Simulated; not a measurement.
Results of a calculation; reference values are marked as such.
Species: At+. Configuration: [Hg] 6p4 (the NIST ground configuration).

Code: a radial shooting solver on a logarithmic mesh with Libxc functionals. Model: Dirac Kohn-Sham, PBEsol, spin-unpolarised, spherical densities, finite nucleus; open shells are shared between the two j in proportion to 2j + 1; Fermi nuclear charge, rms radius 5.5391 fm.

Energy parts (hartree):
total: -22913.1715
kinetic: 27010.3399
electron-nucleus: -58244.5218
Hartree: 8730.2908
exchange-correlation: -409.2803

Orbitals (lengths in bohr, moments of r in powers of bohr; <r^-3> diverges for s and p1/2; r(max) is where P^2 peaks; r(90%) holds 90 % of the orbital's charge):
| orbital | occ. | eigenvalue (hartree) | r(90%) | <r^-3> | r(max) | <r^4> |
|---|---|---|---|---|---|---|
| 1s1/2 | 2 | -3515.010 | 0.0281 | - | 0.009304 | 2.960e-07 |
| 2s1/2 | 2 | -636.9706 | 0.100 | - | 0.05458 | 0.00004173 |
| 2p1/2 | 2 | -612.9561 | 0.0872 | - | 0.03965 | 0.00002436 |
| 2p3/2 | 4 | -517.4696 | 0.0995 | 26560 | 0.04771 | 0.00004103 |
| 3s1/2 | 2 | -155.6318 | 0.244 | - | 0.1536 | 0.001498 |
| 3p1/2 | 2 | -144.6686 | 0.235 | - | 0.1428 | 0.001288 |
| 3p3/2 | 4 | -123.1458 | 0.259 | 6366 | 0.1590 | 0.001887 |
| 3d3/2 | 4 | -105.1532 | 0.233 | 1123 | 0.1231 | 0.001223 |
| 3d5/2 | 6 | -100.6252 | 0.240 | 901.3 | 0.1275 | 0.001369 |
| 4s1/2 | 2 | -36.88385 | 0.521 | - | 0.3441 | 0.03202 |
| 4p1/2 | 2 | -32.05988 | 0.527 | - | 0.3409 | 0.03335 |
| 4p3/2 | 4 | -26.68140 | 0.577 | 1600 | 0.3734 | 0.04782 |
| 4d3/2 | 4 | -18.82633 | 0.595 | 259.0 | 0.3632 | 0.05343 |
| 4d5/2 | 6 | -17.82310 | 0.611 | 202.8 | 0.3729 | 0.05933 |
| 4f5/2 | 6 | -7.58338 | 0.653 | 46.53 | 0.3252 | 0.07890 |
| 4f7/2 | 8 | -7.34467 | 0.662 | 43.94 | 0.3297 | 0.08335 |
| 5s1/2 | 2 | -7.15069 | 1.12 | - | 0.7371 | 0.6933 |
| 5p1/2 | 2 | -5.42310 | 1.20 | - | 0.7673 | 0.8964 |
| 5p3/2 | 4 | -4.32421 | 1.32 | 323.4 | 0.8420 | 1.333 |
| 5d3/2 | 4 | -1.86290 | 1.63 | 38.16 | 0.9501 | 3.119 |
| 5d5/2 | 6 | -1.71844 | 1.69 | 29.24 | 0.9781 | 3.583 |
| 6s1/2 | 2 | -1.02087 | 2.77 | - | 1.706 | 25.70 |
| 6p1/2 | 1.33333 | -0.62422 | 3.32 | - | 1.949 | 52.54 |
| 6p3/2 | 2.66667 | -0.49979 | 3.75 | 35.19 | 2.195 | 85.79 |

The highest occupied level is 6p3/2 at -13.600 eV. For comparison, the ionisation energy in NIST's Atomic Spectra Database is 17.88 eV (semi-empirical). In exact Kohn-Sham theory the highest level is minus the ionisation energy, but local and semilocal functionals leave it too shallow, through self-interaction and a potential that decays too fast; potentials with the right tail come closer. Summed over all electrons, <r^2> = 63.83 bohr^2, which gives a Langevin (diamagnetic) susceptibility term of -50.6 x 10^-6 cm^3/mol. The electron density at the nucleus is 3.499e+06 e/bohr^3.

Beside tabulated values, note that spin-unpolarised runs miss the spin-polarisation part of the exchange energy of open shells.

The run behind this took 0.22 s of wall time on one thread (processor not recorded).
